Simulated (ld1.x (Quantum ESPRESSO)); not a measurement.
## PBEsol ultrasoft dataset for Bk (Z = 97), scalar-relativistic all-electron reference.

| Quantity | Value |
| --- | --- |
| Element | berkelium |
| Generator | ld1.x (Quantum ESPRESSO) 7.5 |
| Type | ultrasoft |
| Functional | PBEsol |
| Relativity | scalar-relativistic |
| Frozen core | [Xe] 4f14 5d10 |
| Valence charge | 19 |
| Reference configuration | 5f9 6s2 6p6 6d0 7s0 7p0 (charge +2) |
| Partial waves | 6s (bound): rcut 2.40, rcutus 2.65 bohr; 7s (bound, empty): rcut 2.40, rcutus 2.65 bohr; 6p (bound): rcut 3.00, rcutus 3.30 bohr; 7p (bound, empty): rcut 3.00, rcutus 3.30 bohr; 6d (bound, empty): rcut 3.15, rcutus 3.95 bohr; 6d channel at 4.3 Ry: rcut 3.15, rcutus 3.95 bohr; 5f (bound): rcut 1.45, rcutus 1.60 bohr; 5f channel at 0.05 Ry: rcut 1.45, rcutus 1.60 bohr |
| Local potential | all-electron potential smoothed inside 2.45 bohr (lloc = -1) |
| Core correction | Bessel-smoothed model core inside 1.20 bohr |
| Augmentation charge | PSQ, inside the norm-conserving radii |

Q: Estimate the cutoffs (Ry, on a coarse ladder) from which the occupation-weighted sum of valence levels, in a spherical-Bessel basis at the reference potential, stays within 10 and 1 mRy of its value at 400 Ry.

A: 70 Ry and 110 Ry.

Q: What does a ghost test show?

A: No extra level below or beside the all-electron valence levels (s, p, d, f tested). The logarithmic derivative shows an extra or strongly shifted pseudo pole above the reference energy (d near 0.98 Ry).

Q: Is the overlap operator S = 1 + Σ q|β⟩⟨β| positive definite (Bessel basis up to 400 Ry)?

A: Barely: its lowest eigenvalue is 0.021 (s channel).

Q: Which valence shell sets the plane-wave cutoff?

A: 5f: its level needs 70 Ry to come within 1 mRy, against 8 Ry for 6s.

Test run stopped at test 1 of 7 (negative rho).

The run behind this needed 2.5 s on one thread (processor not recorded).
